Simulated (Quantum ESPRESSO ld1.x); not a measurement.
Lr+, configuration [Rn] 5f14 7s1 6f1 (not the ground configuration). Method: scalar-relativistic Kohn-Sham, relativistic LDA (MacDonald-Vosko exchange, VWN5 correlation), spin-unpolarised, spherical densities, point nucleus; computed with ld1.x of Quantum ESPRESSO 7.5.

Unscreened Slater integrals over Kohn-Sham orbitals (hartree). Empty in this configuration: 6d.

integral        value
F0(6f,6f)     0.11088
F2(6f,6f)    0.059771
F4(6f,6f)    0.039367
F6(6f,6f)    0.028935
F0(6f,7s)     0.13953
G3(6f,7s)    0.013848
F0(6f,5f)     0.14214
F2(6f,5f)   0.0061595
F4(6f,5f)   0.0013292
F6(6f,5f)  0.00069279
G0(6f,5f)  0.00090967
G2(6f,5f)  0.00090377
G4(6f,5f)  0.00067248
G6(6f,5f)  0.00051636
F0(6f,6p)     0.14160
F2(6f,6p)    0.011689
G2(6f,6p)  0.00093538
G4(6f,6p)  0.00071605
F0(6f,6d)     0.14044
F2(6f,6d)    0.026745
F4(6f,6d)    0.010822
G1(6f,6d)    0.013229
G3(6f,6d)   0.0079776
G5(6f,6d)   0.0055767
F0(7s,7s)     0.29944
F0(7s,5f)     0.37934
G3(7s,5f)    0.020288
F0(7s,6p)     0.36325
G1(7s,6p)    0.043155
F0(7s,6d)     0.32568
G2(7s,6d)     0.13302
F0(5f,5f)     0.92530
F2(5f,5f)     0.45764
F4(5f,5f)     0.29903
F6(5f,5f)     0.21977
F0(5f,6p)     0.69306
F2(5f,6p)     0.29118
G2(5f,6p)     0.17658
G4(5f,6p)     0.13177
F0(5f,6d)     0.47002
F2(5f,6d)     0.13311
F4(5f,6d)    0.066279
G1(5f,6d)    0.064357
G3(5f,6d)    0.049459
G5(5f,6d)    0.037545
F0(6p,6p)     0.60091
F2(6p,6p)     0.32795
F0(6p,6d)     0.44314
F2(6p,6d)     0.20142
G1(6p,6d)     0.21514
G3(6p,6d)     0.13382
F0(6d,6d)     0.37150
F2(6d,6d)     0.19433
F4(6d,6d)     0.12789

Derived for the open shells (J is the average intra-shell exchange parameter used in DFT+U). 6f: F4/F2 = 0.659, F6/F2 = 0.484, J = (286 F2 + 195 F4 + 250 F6)/6435 = 0.004974 hartree.

The run behind this needed 1.1 s (wall time) on one thread (processor not recorded).
